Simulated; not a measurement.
Reactions of CH₉GeNSi (`C[SiH](N)[GeH3]`).

Gas-phase electronic energies from the program, PBE0-D4/def2-TZVP geometries. CBS: MP2 limit from def2 TZ/QZ plus the TZ coupled-cluster correction, frozen cores. This one scheme is used for every species. Open shells (•) are unrestricted, without spin–orbit coupling. For Ge outer-core shells are correlated without core-valence functions, which leaves a few kJ/mol of doubt a bond. Scalar relativity is left out up to krypton. Each species was taken in one conformer, which may not be the lowest.

(1) Order these by ΔE at CCSD(T)/CBS, lowest first. (An estimate is asked.)
A. `C[SiH](N)[GeH3]` → `[GeH3]`• + `C[SiH]N`•
B. `C[SiH](N)[GeH3]` + H–F → `C[SiH](F)[GeH3]` + NH₃
C. `C[SiH](N)[GeH3]` + `CO[SiH2]N` → `CO[SiH](C)N` + `N[SiH2][GeH3]`
D. `C[SiH](N)[GeH3]` + silanol → `[SiH3][O][GeH3]` + `C[SiH2]N`
E. `C[SiH](N)[GeH3]` + `BNCO` → `BNCOC` + `N[SiH2][GeH3]`
F. `C[SiH](N)[GeH3]` + H₂ → `C[SiH2][GeH3]` + NH₃
G. `C[SiH](N)[GeH3]` → `C[SiH2]N` + `[GeH2]`
H. `C[SiH](N)[GeH3]` + `N#CN` → `C[SiH](N)NC#N` + GeH₄

Largest T1 diagnostic: 0.014, for `N#CN`.

Results:

(1) B (-0.88 eV), H (-0.72 eV), D (-0.21 eV), C (0.00 eV), F (+0.25 eV), E (+0.99 eV), G (+1.91 eV), A (+3.36 eV).

Wall-clock times of runs on species here: PBE0-D4/def2-TZVP vibrational analysis (17 runs), 0.15 s to 3.4 min each. They ran on 2 to 4 threads of various AMD EPYC, Arm Neoverse and Intel Xeon processors (where recorded). Some shared hosts; development build.
